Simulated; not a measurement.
Species: Lv. Configuration: [Rn] 5f14 6d10 7s2 7p4 (a chosen configuration; the ground configuration is not known). All-electron calculation, scalar-relativistic Kohn-Sham, exchange-only r2SCAN, spin-polarised, spherical densities, finite nucleus; open shells are filled with parallel spins first (spin-orbit coupling, left out, can overturn this in heavy ions); meta-GGA in the generalised Kohn-Sham scheme; Fermi nuclear charge, rms radius 6.12 fm (estimated from 0.836 A^(1/3) + 0.57 fm). Program: a radial shooting solver on a logarithmic mesh with Libxc functionals.

Local quantities along the radius. ELF = 1/(1 + alpha^2) is the electron localisation function; alpha = (tau - tau_W)/tau_unif compares the Pauli kinetic energy density with that of the uniform gas (summed over spins); r v_xc is r times the local exchange-correlation potential of spin up (hartree bohr, multiplicative part alone); s = |grad rho|/(2 (3 pi^2)^(1/3) rho^(4/3)) is the reduced gradient; -r V(r) is the screened charge that the Kohn-Sham potential of spin up presents (atomic units). tau is taken from the large components.

| r (bohr) | ELF | alpha | r v_xc | s | -r V(r) |
|---|---|---|---|---|---|
| 0.0008216 | 1.000 | 0.01449 | -0.2342 | 1.042 | 115.3 |
| 0.0009642 | 1.000 | 0.01681 | -0.2535 | 0.9794 | 115.1 |
| 0.001141 | 1.000 | 0.01991 | -0.2759 | 0.9225 | 115.0 |
| 0.001338 | 0.999 | 0.02371 | -0.2992 | 0.8769 | 114.8 |
| 0.001571 | 0.999 | 0.02867 | -0.3244 | 0.8393 | 114.5 |
| 0.001843 | 0.999 | 0.03526 | -0.3514 | 0.8097 | 114.3 |
| 0.002163 | 0.998 | 0.04423 | -0.3802 | 0.7880 | 114.0 |
| 0.002538 | 0.997 | 0.05672 | -0.4106 | 0.7739 | 113.6 |
| 0.002979 | 0.994 | 0.07460 | -0.4426 | 0.7675 | 113.2 |
| 0.003496 | 0.990 | 0.1009 | -0.4763 | 0.7685 | 112.7 |
| 0.004102 | 0.981 | 0.1405 | -0.5122 | 0.7765 | 112.2 |
| 0.004814 | 0.961 | 0.2019 | -0.5505 | 0.7899 | 111.6 |
| 0.005695 | 0.915 | 0.3044 | -0.5904 | 0.8061 | 110.8 |
| 0.006683 | 0.826 | 0.4588 | -0.6120 | 0.8162 | 110.0 |
| 0.007842 | 0.678 | 0.6894 | -0.5857 | 0.8078 | 109.0 |
| 0.009203 | 0.504 | 0.9922 | -0.5308 | 0.7621 | 107.9 |
| 0.0108 | 0.376 | 1.289 | -0.5420 | 0.6642 | 106.7 |
| 0.01267 | 0.332 | 1.418 | -0.6226 | 0.5245 | 105.4 |
| 0.01487 | 0.376 | 1.289 | -0.6835 | 0.3891 | 103.9 |
| 0.01745 | 0.494 | 1.013 | -0.7654 | 0.3061 | 102.2 |
| 0.02048 | 0.633 | 0.7610 | -0.8868 | 0.2883 | 100.3 |
| 0.02404 | 0.729 | 0.6091 | -0.9752 | 0.3191 | 98.14 |
| 0.02821 | 0.759 | 0.5641 | -1.035 | 0.3770 | 95.74 |
| 0.03337 | 0.709 | 0.6412 | -1.071 | 0.4447 | 92.94 |
| 0.03916 | 0.571 | 0.8671 | -1.045 | 0.4835 | 89.95 |
| 0.04595 | 0.405 | 1.211 | -1.006 | 0.4451 | 86.69 |
| 0.05392 | 0.348 | 1.369 | -0.9592 | 0.3159 | 83.11 |
| 0.06328 | 0.444 | 1.119 | -1.193 | 0.2047 | 79.49 |
| 0.07426 | 0.609 | 0.8021 | -1.402 | 0.2026 | 75.55 |
| 0.08714 | 0.693 | 0.6661 | -1.528 | 0.2790 | 71.29 |
| 0.1023 | 0.641 | 0.7480 | -1.517 | 0.3752 | 66.72 |
| 0.12 | 0.459 | 1.085 | -1.378 | 0.4111 | 61.88 |
| 0.1408 | 0.341 | 1.389 | -1.244 | 0.2961 | 56.87 |
| 0.1666 | 0.460 | 1.084 | -1.581 | 0.1643 | 51.91 |
| 0.1955 | 0.648 | 0.7376 | -1.827 | 0.2019 | 47.06 |
| 0.2294 | 0.697 | 0.6588 | -1.887 | 0.3324 | 42.18 |
| 0.2692 | 0.570 | 0.8677 | -1.672 | 0.4756 | 37.31 |
| 0.3159 | 0.335 | 1.409 | -1.423 | 0.4798 | 32.63 |
| 0.3708 | 0.332 | 1.419 | -1.361 | 0.2605 | 28.22 |
| 0.4351 | 0.560 | 0.8859 | -1.775 | 0.1940 | 24.39 |
| 0.5106 | 0.652 | 0.7301 | -1.896 | 0.2939 | 20.53 |
| 0.5992 | 0.583 | 0.8461 | -1.752 | 0.4108 | 16.86 |
| 0.7031 | 0.465 | 1.072 | -1.586 | 0.4687 | 13.67 |
| 0.8251 | 0.434 | 1.142 | -1.533 | 0.4491 | 11.02 |
| 0.9761 | 0.510 | 0.9800 | -1.528 | 0.4357 | 8.691 |
| 1.145 | 0.567 | 0.8730 | -1.483 | 0.4852 | 6.815 |
| 1.344 | 0.551 | 0.9023 | -1.384 | 0.5705 | 5.252 |
| 1.577 | 0.496 | 1.008 | -1.260 | 0.6597 | 3.994 |
| 1.851 | 0.454 | 1.097 | -1.194 | 0.7345 | 3.069 |
| 2.172 | 0.456 | 1.092 | -1.176 | 0.7955 | 2.412 |
| 2.549 | 0.496 | 1.007 | -1.140 | 0.8655 | 1.911 |
| 2.992 | 0.539 | 0.9247 | -1.073 | 0.9855 | 1.520 |
| 3.511 | 0.547 | 0.9104 | -0.9767 | 1.205 | 1.212 |
| 4.12 | 0.488 | 1.024 | -0.8103 | 1.586 | 0.9204 |
| 4.873 | 0.340 | 1.392 | -0.4276 | 2.268 | 0.4704 |
| 5.719 | 0.168 | 2.229 | -0.3037 | 3.377 | 0.3185 |
| 6.711 | 0.054 | 4.176 | -0.06898 | 5.318 | 0.07329 |
| 7.876 | 0.012 | 9.031 | -0.1101 | 8.886 | 0.1112 |
| 9.242 | 0.002 | 22.16 | -0.07783 | 15.85 | 0.07803 |
| 10.85 | 0.000 | 61.00 | -0.03819 | 30.40 | 0.03822 |

On this mesh the ELF has minima near r = 0.013, 0.054, 0.14, 0.37, 0.83, 1.9 bohr, which separate the shells, and maxima near 0.028 (0.76), 0.087 (0.69), 0.23 (0.70), 0.51 (0.65), 1.1 (0.57), 3.5 (0.55).

The calculation behind this took 0.43 s (wall time) on one thread (processor not recorded).
